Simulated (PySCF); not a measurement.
Geometry (Å), atoms numbered from 1 in this order:
```xyz
20

W     0.535   -0.027   -1.113
S     0.364   -0.006    1.464
C    -0.761   -1.337    1.943
C    -0.646    1.418    1.930
H    -1.710   -1.261    1.395
H    -0.935   -1.300    3.028
H    -0.267   -2.283    1.686
H    -1.595    1.420    1.376
H    -0.829    1.401    3.014
H    -0.071    2.317    1.672
C     0.677   -0.048   -3.109
O     0.750   -0.063   -4.257
C     2.595   -0.056   -0.964
O     3.738   -0.070   -0.903
C    -1.515    0.002   -1.226
O    -2.663    0.015   -1.267
C     0.574    2.031   -1.151
O     0.595    3.177   -1.181
C     0.517   -2.086   -1.113
O     0.510   -3.232   -1.124
```

Gas phase, averaged over atoms made equivalent by symmetry, fast rotation or ring inversion, one computed conformer, scalar relativity only through the core potential. Shielding tensors at KT2/pcSseg-1 (def2-TZVP on W) (GIAO); PBE0-D3(BJ)/def2-SVP geometry; PySCF.

Referencing at the same level of theory: 13C and 1H against TMS; 33S vs CS2; 17O vs H2O.

```tsv
atoms	nucleus	count	δ (ppm)
C3/C4	13C	2	?
O14/O16/O18/O20	17O	4	387.4
S2	33S	1	-40
O12	17O	1	401.4
C11	13C	1	198.2
C13/C15/C17/C19	13C	4	?
H5/H6/H7/H8/H9/H10	1H	6	2.27
```

Q: Estimate the values marked ?.

A: 
- C13/C15/C17/C19: 191.1 ppm, carbon bonded to O, W
- C3/C4: 33.7 ppm, carbon bonded to S, 3 H

W is described by an effective core potential, so it has no shielding of its own here; spin–orbit effects on the atoms bonded to it, which can be large, are absent, and the values of these neighbours are rough. Shifts are as computed, not scaled to solution data. Of 1313 compounds with measured shifts, 239 miss one by over three times the rms of a fit or turn the order of signals round; such compounds aren't used in these exercises. Unscaled 17O shifts of doubly bonded oxygen tend to come out too high, by tens of ppm or more. Experimental scales use liquid or dissolved standards, which lie at an offset from isolated H2O (liquid H2O: subtract about 36 ppm).

Cost: the KT2/pcSseg-1 W:def2-TZVP NMR shielding run behind this (20 atoms in its input) took 48 s (wall time) on 2 threads of AMD EPYC 9R45, with a peak memory of 2.2 GiB. The host was shared, so the time is rough.
